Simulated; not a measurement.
Program: an electronic-structure code. Geometries: PBE0-D4/def2-TZVP. ΔE: electronic, gas phase. CCSD(T)/CBS adds triple-zeta CCSD(T) − MP2 to the extrapolated MP2 energy (def2 sets, frozen cores). This one scheme is used for every species. Functionals use def2-TZVPP. B3LYP here is the variant with VWN-RPA as its local correlation; programs differ in this. HSE06 is defined as in plane-wave codes. One conformer a species, not always the lowest.

Consider the substitution at a C–C bond: `C#CC[SiH3]` + `BO` → `BOC[SiH3]` + `C#C`.

```
          level  ΔE (kJ/mol)  difference from CCSD(T)/CBS
        BLYP-D4         79.5                         -6.1
       B3LYP-D4         83.6                         -2.0
        ωB97X-V         83.8                         -1.8
        ωB97M-V         85.4                         -0.2
            PBE         89.0                          3.4
         revPBE         88.8                          3.2
        r2SCAN0         93.3                          7.7
          HSE06         93.1                          7.5
        LC-ωPBE         90.5                          4.9
    HF/def2-SVP         84.6                         -1.0
   MP2/def2-SVP         93.2                          7.6
  CCSD/def2-SVP         83.6                         -2.0
  HF/def2-TZVPP         83.6                         -2.0
CCSD/def2-TZVPP         84.8                         -0.8
 MP2/def2-QZVPP         95.4                          9.8
   HF/CBS(def2)         83.2                         -2.4
    CCSD(T)/CBS         85.6                            0
```

Largest T1 diagnostic among the species: 0.014.

From PBE to PBE0 (25 % exact exchange), in def2-TZVPP and without D4, ΔE moves by +3.9 kJ/mol. Leaving LDA and LC-ωPBE aside and taking each functional with its dispersion term where it has one, the values, not all of them listed here, spread over 15.5 kJ/mol, from BLYP-D4 to PBE-QIDH.

CCSD(T)/CBS has its own doubt, a few kJ/mol and more with outer-core shells, so smaller differences from it don't rank the levels.

Wall-clock times of runs on species here (4 to 11 atoms): BLYP-D4/def2-TZVPP single point (4 runs), 0.35 to 2.8 s each; PBE0-D4/def2-TZVPP single point (4 runs), 0.4 to 3.6 s each; wB97X-V/def2-TZVPP single point (4 runs), 0.85 to 10 s each; wB97M-V/def2-TZVPP single point (4 runs), 1.1 to 14 s each; CCSD(T)/def2-QZVPP single point (2 runs), 10 to 37 s each; PBE0-D4/def2-TZVP vibrational analysis (4 runs), 6 s to 2.8 min each. They ran on 2 threads of AMD EPYC 9R14 or Arm Neoverse V1 (where recorded). Some hosts were shared with other jobs. The program was a development build.
